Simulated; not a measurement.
A set of 12 reactions (ligand exchange), with CCSD(T)/CBS values in kJ/mol:

| reaction | ΔE |
| --- | --- |
| `B[SiH](F)CC` + `OC(F)Cl` → `BOC(F)Cl` + `CC[SiH2]F` | -153.1 |
| `BCBCl` + `OC(F)(F)F` → `FC(F)(F)OBCl` + `BC` | -93.7 |
| `C=[CH][AlH][Cl]` + CH₃OH → `C[O][AlH][Cl]` + `C=C` | -129.6 |
| `C[SiH2][Al]([CH3])[OH]` + `SS` → `C[SiH2]SS` + `[CH3][AlH][OH]` | -65.9 |
| `O=C=[N][Sn]([F])([F])[F]` + HI → `[F][Sn]([F])([F])[I]` + `N=C=O` | -76.0 |
| `[SiH3]S` + CH₃NH₂ → `CN[SiH3]` + H₂S | 10.2 |
| `O[Si](O)(F)N[SiH2]F` + `CN[SiH](O)O` → `CN([SiH2]F)[SiH](O)O` + `N[Si](O)(O)F` | 3.1 |
| `BC[NH][GeH3]` + `COC(O)S` → `BSC(O)OC` + `C[NH][GeH3]` | -117.8 |
| `BCBCl` + `BC(O)O` → `BC(O)OBCl` + `BC` | -104.1 |
| `C=CCB(C)F` + H₂Se → `CB(F)[SeH]` + `C=CC` | -64.8 |
| `[AlH2][CH2][SiH2][SeH]` + H₂S → `S[SiH2][SeH]` + `[CH3][AlH2]` | -4.9 |
| `F[SiH]([SiH3])P` + `O[SiH3]` → `F[SiH]([SiH3])O[SiH3]` + PH₃ | -103.6 |

Computed with an electronic-structure code on PBE0-D4/def2-TZVP structures; ΔE is electronic, products minus reactants. CBS: MP2 limit from def2 TZ/QZ plus the TZ coupled-cluster correction, frozen cores. This one scheme is used for every species. Functionals use def2-TZVPP. B3LYP here is the variant with VWN-RPA as its local correlation; programs differ in this. Elements past krypton have def2 core potentials. For Ge, I, Se, Sn outer-core shells are correlated without core-valence functions, which leaves a few kJ/mol of doubt a bond. Scalar relativity is left out up to krypton. One conformer a species, not always the lowest. Close contacts that the SMILES don't draw, and that count in the energies: O···B 1.66 Å in `BC(O)O`; O···B 1.70 Å in `BC(O)OBCl`; Se···Al 2.70 Å in `[AlH2][CH2][SiH2][SeH]`.

**Question.** Give the mean, mean absolute and largest difference (level minus CCSD(T)/CBS, kJ/mol) for: PBE-D4, B3LYP-D4, ωB97X-V, ωB97M-V, B2PLYP, r2SCAN, PBE0, B3LYP, CCSD/def2-TZVPP, CCSD(T)/def2-TZVPP, HF/def2-QZVPP, SCS-MP2/def2-QZVPP, HF/CBS(def2), MP2/CBS(def2). (Best estimate.)

**Answer.** Computed: 
```json
{"level": "PBE-D4", "mean": "5.7", "mean absolute": "7.8", "largest": "20.9"}
{"level": "B3LYP-D4", "mean": "-2.2", "mean absolute": "3.0", "largest": "-7.6"}
{"level": "ωB97X-V", "mean": "0.8", "mean absolute": "2.0", "largest": "4.4"}
{"level": "ωB97M-V", "mean": "0.0", "mean absolute": "2.2", "largest": "6.8"}
{"level": "B2PLYP", "mean": "-2.7", "mean absolute": "3.5", "largest": "-10.7"}
{"level": "r2SCAN", "mean": "0.8", "mean absolute": "2.8", "largest": "-6.1"}
{"level": "PBE0", "mean": "4.5", "mean absolute": "6.2", "largest": "14.6"}
{"level": "B3LYP", "mean": "-2.0", "mean absolute": "4.8", "largest": "-16.9"}
{"level": "CCSD/def2-TZVPP", "mean": "0.1", "mean absolute": "4.0", "largest": "15.8"}
{"level": "CCSD(T)/def2-TZVPP", "mean": "0.7", "mean absolute": "3.0", "largest": "15.0"}
{"level": "HF/def2-QZVPP", "mean": "-7.3", "mean absolute": "12.1", "largest": "-27.6"}
{"level": "SCS-MP2/def2-QZVPP", "mean": "-3.1", "mean absolute": "4.1", "largest": "-7.7"}
{"level": "HF/CBS(def2)", "mean": "-7.4", "mean absolute": "12.1", "largest": "-27.9"}
{"level": "MP2/CBS(def2)", "mean": "-2.6", "mean absolute": "3.3", "largest": "-12.6"}
```

The largest T1 diagnostic in the set is 0.018, for `N=C=O` (customary mark 0.02).

CCSD(T)/CBS is a level of theory with its own doubt, and the functionals carry their triple-zeta basis error, so these figures describe this set and don't rank the functionals.

Wall times of runs on species here (2 to 15 atoms): PBE-D4/def2-TZVPP single point (45 runs), 0.2 to 9.5 s each on 2 to 4 threads, plus one NVIDIA H100 GPU for 3 of the runs; B3LYP-D4/def2-TZVPP single point (45 runs), 0.25 to 14 s each on 2 to 4 threads, plus one NVIDIA H100 GPU for 3 of the runs; wB97X-V/def2-TZVPP single point (45 runs), 0.45 to 17 s each on 2 to 4 threads, plus one NVIDIA H100 GPU for 3 of the runs; CCSD(T)/def2-QZVPP single point (11 runs), 2.6 s to 6.2 min each on 2 threads, plus one NVIDIA H100 GPU for 3 of the runs; PBE0-D4/def2-TZVP relaxation (45 runs), 0.6 s to 2.4 min each on 2 to 4 threads, plus one NVIDIA H100 GPU for 5 of the runs; PBE0-D4/def2-TZVP vibrational analysis (38 runs), 2.9 s to 4.7 min each on 2 to 4 threads, plus one NVIDIA H100 GPU for one of the runs. They ran on various AMD EPYC, Arm Neoverse and Intel Xeon processors (where recorded). Some hosts and some GPUs were shared, so the times are rough. The program was a development build.
